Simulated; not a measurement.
Ideal-gas functions of `FB1N=CS1` at 800 K and 1 bar, from a frequency run at PBE0-D4/def2-TZVP.

Molar mass 88.9 g/mol, point group Cs (symmetry number 1), electronic degeneracy 1, moments of inertia 67.904, 119.444, 187.348 u Å². Harmonic wavenumbers (cm⁻¹, unscaled): 146, 331, 499, 614, 622, 723, 939, 992, 1281, 1469, 1588, 3125.

Use S(trans) = R[1.5 ln M + 2.5 ln T − 1.1517]; rotational temperatures θ = 24.2544 K / I; S(rot) = R[ln(√π/σ · √(T³/θAθBθC)) + 1.5]; for each mode x = 1.438777 ν̃/T, S = R[x/(eˣ − 1) − ln(1 − e⁻ˣ)] and H = RT x/(eˣ − 1); 1 cm⁻¹ = 0.0119627 kJ/mol; R = 8.31446 J/(mol·K).

Question: By hand: the entropy, in J/(mol·K).

Answer: Translation 185.3. Rotation: θ = 0.3572, 0.2031, 0.1295 K, giving 120.0. Vibration, mode by mode: 19.46, 12.75, 9.49, 7.90, 7.80, 6.69, 4.88, 4.52, 3.00, 2.30, 1.94, 0.20, in all 80.9. Electronic 0.0. Sum 386.2 J/(mol·K).

Question: By hand: H − E and G − E in kJ/mol, counted from the electronic energy.

Answer: Zero-point energy ½ × 12329 × 0.0119627 = 73.7; thermal vibration 34.6; translation, rotation and pV give 4 RT = 26.6. H − E = 134.9 kJ/mol, and G − E = 134.9 − 800 × 386.2/1000 = -174.1 kJ/mol.

Vibration gives 21 % of the entropy, 19.5 J/(mol·K) of it from the mode under 150 cm⁻¹: soft modes count most, and the harmonic formula is weakest for them.

Wall times of runs on this molecule (6 atoms): PBE0-D4/def2-TZVP relaxation, 34 s; PBE0-D4/def2-TZVP vibrational analysis, 92 s. They ran on 2 threads of Arm Neoverse V1. The hosts were shared with other jobs. The program was a development build.
